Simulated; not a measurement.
Results of a calculation; reference values are marked as such.
Species: the radium ion Ra21+. Configuration: [Kr] 4d10 4f14 5s2 5p5.

Code: a radial shooting solver on a logarithmic mesh with Libxc functionals. Model: non-relativistic Kohn-Sham, TPSS, spin-polarised, spherical densities, point nucleus; open shells are filled with parallel spins first (spin-orbit coupling, left out, can overturn this in heavy ions); meta-GGA in the generalised Kohn-Sham scheme; relativity is left out, which matters for an element this heavy.

Energy parts (eV):
part                       energy
total                  -624154.32
kinetic                 624044.11
electron-nucleus      -1449652.53
Hartree                 211976.16
exchange-correlation    -10522.07

Orbitals (lengths in bohr, moments of r in powers of bohr):
orbital  occ.  eigenvalue (eV)      <r^2>
1s up       1        -92094.43  0.0003945
1s down     1        -92094.19  0.0003945
2s up       1        -16196.40   0.006080
2s down     1        -16196.31   0.006080
2p up       3        -15655.90   0.004471
2p down     3        -15655.71   0.004471
3s up       1        -4353.755    0.03686
3s down     1        -4353.629    0.03686
3p up       3        -4092.982    0.03372
3p down     3        -4092.806    0.03372
3d up       5        -3608.407    0.02564
3d down     5        -3608.224    0.02563
4s up       1        -1399.346     0.1672
4s down     1        -1399.111     0.1672
4p up       3        -1280.706     0.1686
4p down     3        -1280.432     0.1685
4d up       5        -1061.045     0.1688
4d down     5        -1060.726     0.1687
4f up       7        -759.5074     0.1620
4f down     7        -759.1388     0.1617
5s up       1        -610.1084     0.6423
5s down     1        -607.9716     0.6422
5p up       3        -561.9372     0.6826
5p down     2        -559.8294     0.6830

The highest occupied level is 5p down at -559.83 eV. Summed over all electrons, <r^2> = 10.57 bohr^2, which gives a Langevin (diamagnetic) susceptibility term of -8.37 x 10^-6 cm^3/mol. For comparison, the ionisation energy in NIST's Atomic Spectra Database is 600 eV (theoretical). In exact Kohn-Sham theory the highest level is minus the ionisation energy, but local and semilocal functionals leave it too shallow, through self-interaction and a potential that decays too fast; potentials with the right tail come closer. The electron density at the nucleus is 4.913e+05 e/bohr^3. Virial ratio -V/T = 2.00018.

Run time: the run behind this needed 0.21 s of wall time on one thread (processor not recorded).
